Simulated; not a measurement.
C3H3F, SMILES `C=C[C]F` (lower singlet) (charge 0, multiplicity 1). This singlet lies 0.57 eV below the relaxed triplet at the level frozen-core fic-MRCISD+Q@CASSCF(2e,2o)/cc-pVTZ.

Cartesian coordinates (Å):
```xyz
7

C      0.8778    -0.0626     0.1178
C     -0.2745     0.5503    -0.1772
C     -1.5713    -0.0815     0.0423
F     -1.4428    -1.3827    -0.1410
H      0.8958    -1.1133     0.3858
H      1.8197     0.4735     0.1512
H     -0.3047     1.6162    -0.3789
```
Charge 0, spin multiplicity 1.

The restricted HF start is unstable towards unrestricted orbitals.

Question: Give the natural occupations of the active orbitals, the CASSCF energy and the corrected energy for frozen-core SC-NEVPT2@CASSCF(2e,2o)/cc-pVTZ // PBE0-D3(BJ)/def2-TZVP.

Answer: 
```yaml
natural_occupations: 1.91, 0.09
CASSCF energy: -214.7605 Ha
corrected_energy: -215.4351 Ha
```
